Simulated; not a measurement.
Ion pair family: binding per atom (eV) at several levels, gas phase, relaxed structures. Core potentials for I in the def2 sets, no spin–orbit coupling. Binding counts from free atoms in the multiplicity of their measured ground term, without zero-point energy. A dash marks a value that wasn't run or was left out as unsound. The structures are stationary points that may keep the symmetry of their start. Correlated methods freeze inner cores and use unrestricted references for open shells.

| species | state | geometry | PBE-D4/def2-SVP | PBE-D4/def2-TZVP | r2SCAN-D4/def2-TZVP | PBE0-D4/def2-SVP | PBE0-D4/def2-TZVP | MP2/def2-SVP |
| --- | --- | --- | --- | --- | --- | --- | --- | --- |
| S-phenylthianthrenium hydroxide (C18H14OS2) | singlet | PBE-D4/def2-SVP | 5.29 | 5.22 | 5.04 | 5.16 | 5.09 | 4.92 |
| 1-butyl-3-methylimidazolium chloride (C8H15ClN2) | singlet | PBE-D4/def2-SVP | 4.39 | 4.34 | 4.22 | 4.31 | 4.25 | 4.07 |
| N-butylpyridinium bromide (C9H14BrN) | singlet | r2SCAN-D4/def2-SVP | 4.54 | 4.49 | 4.37 | 4.46 | 4.41 | 4.24 |
| triphenylsulfonium tris(triflyl)methide (C22H15F9O6S4) | singlet | PBE-D4/def2-SVP | 4.96 | 4.93 | – | 4.76 | 4.74 | 4.54 |
| methyldiphenylsulfonium 2,4-difluorobenzenesulfonate (C19H16F2O3S2) | singlet | PBE-D4/def2-SVP | 5.11 | 5.08 | 4.90 | 4.97 | 4.93 | 4.74 |
| tetramethylammonium bromide (C4H12BrN) | singlet | B3LYP-D4/def2-SVP | 3.81 | 3.79 | 3.72 | 3.77 | 3.74 | – |
| dimethylphenylsulfonium tetrafluoroborate (C8H11BF4S) | singlet | PBE-D4/def2-SVP | 4.77 | 4.71 | 4.59 | 4.66 | 4.60 | 4.49 |

(1) Estimate the rows for (4-tert-butylphenyl)diphenylsulfonium bromide (C22H23BrS) (singlet, PBE-D4/def2-SVP geometry); S-phenyldibenzothiophenium benzoate (C25H18O2S) (singlet, r2SCAN-D4/def2-SVP geometry); dibenziodolium mesylate (C13H11IO3S) (singlet, PBE-D4/def2-SVP geometry).

(1) 
| species | state | geometry | PBE-D4/def2-SVP | PBE-D4/def2-TZVP | r2SCAN-D4/def2-TZVP | PBE0-D4/def2-SVP | PBE0-D4/def2-TZVP | MP2/def2-SVP |
| --- | --- | --- | --- | --- | --- | --- | --- | --- |
| (4-tert-butylphenyl)diphenylsulfonium bromide (C22H23BrS) | singlet | PBE-D4/def2-SVP | 5.01 | 4.94 | 4.80 | 4.91 | 4.85 | 4.70 |
| S-phenyldibenzothiophenium benzoate (C25H18O2S) | singlet | r2SCAN-D4/def2-SVP | 5.52 | 5.44 | 5.25 | 5.39 | 5.31 | 5.16 |
| dibenziodolium mesylate (C13H11IO3S) | singlet | PBE-D4/def2-SVP | 5.02 | 5.01 | 4.83 | 4.87 | 4.86 | 4.64 |

Cost: 124 timed runs behind this (inputs of 18 to 56 atoms) took 2 s to 3.2 min of wall time each (median 15 s), on 2 to 4 threads of various AMD EPYC and Arm Neoverse processors, plus one NVIDIA H100 GPU for 75 of the runs. Among them: PBE-D4/def2-SVP single point (15 runs, 18 to 56 atoms), 2 to 39 s each on 2 to 4 threads, plus one NVIDIA H100 GPU for 8 of the runs; r2SCAN-D4/def2-SVP relaxation (2 runs, 25 to 46 atoms), 38 s to 1.7 min each on 2 to 4 threads, plus one NVIDIA H100 GPU for one of the runs. The times give a sense of scale, and aren't a controlled comparison. The hosts and some GPUs were shared, and the program was a development build.
